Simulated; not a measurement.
Mt II, 108 electrons, occupied as [Ar] 3d(3/2: 4, 5/2: 5) 4s2 4p6 4d10 4f14 5s2 5p6 5d10 5f14 6s2 6p6 6d7 7s2 (not the ground configuration).

Calculated with a radial shooting solver on a logarithmic mesh with Libxc functionals: Dirac Kohn-Sham, PBEsol, spin-unpolarised, spherical densities, point nucleus; open shells fill j = l - 1/2 first.

Energy parts (eV):
total: -1193171.20
kinetic: 1687833.98
electron-nucleus: -3287967.65
Hartree: 424673.20
exchange-correlation: -17710.73

Orbitals (lengths in bohr, moments of r in powers of bohr):
| orbital | occ. | eigenvalue (eV) | <1/r> |
|---|---|---|---|
| 1s1/2 | 2 | -179041.1 | 178.1 |
| 2s1/2 | 2 | -36025.25 | 47.14 |
| 2p1/2 | 2 | -34871.70 | 46.76 |
| 2p3/2 | 4 | -25536.50 | 27.83 |
| 3s1/2 | 2 | -9640.578 | 16.58 |
| 3p1/2 | 2 | -9133.490 | 16.39 |
| 3p3/2 | 4 | -6875.003 | 11.33 |
| 3d3/2 | 4 | -6158.888 | 11.24 |
| 3d5/2 | 5 | -5760.265 | 10.45 |
| 4s1/2 | 2 | -2731.076 | 7.069 |
| 4p1/2 | 2 | -2493.433 | 6.928 |
| 4p3/2 | 4 | -1851.639 | 5.196 |
| 4d3/2 | 4 | -1502.394 | 5.036 |
| 4d5/2 | 6 | -1395.574 | 4.754 |
| 4f5/2 | 6 | -935.9435 | 4.555 |
| 4f7/2 | 8 | -904.1425 | 4.449 |
| 5s1/2 | 2 | -697.3176 | 3.256 |
| 5p1/2 | 2 | -593.9359 | 3.133 |
| 5p3/2 | 4 | -412.7540 | 2.458 |
| 5d3/2 | 4 | -267.5275 | 2.257 |
| 5d5/2 | 6 | -241.3382 | 2.140 |
| 6s1/2 | 2 | -127.1636 | 1.421 |
| 6p1/2 | 2 | -91.6590 | 1.300 |
| 5f5/2 | 6 | -71.0161 | 1.757 |
| 5f7/2 | 8 | -65.6618 | 1.711 |
| 6p3/2 | 4 | -56.2127 | 1.010 |
| 6d3/2 | 4 | -17.8510 | 0.7434 |
| 7s1/2 | 2 | -16.8376 | 0.5182 |
| 6d5/2 | 3 | -15.1862 | 0.6888 |

The highest occupied level is 6d5/2 at -15.186 eV. Summed over all electrons, <r^2> = 70.94 bohr^2, which gives a Langevin (diamagnetic) susceptibility term of -56.2 x 10^-6 cm^3/mol. The density falls to 0.001 e/bohr^3 at r = 4.17 bohr.

Run time: the run behind this took 0.31 s (wall time) on one thread (processor not recorded).
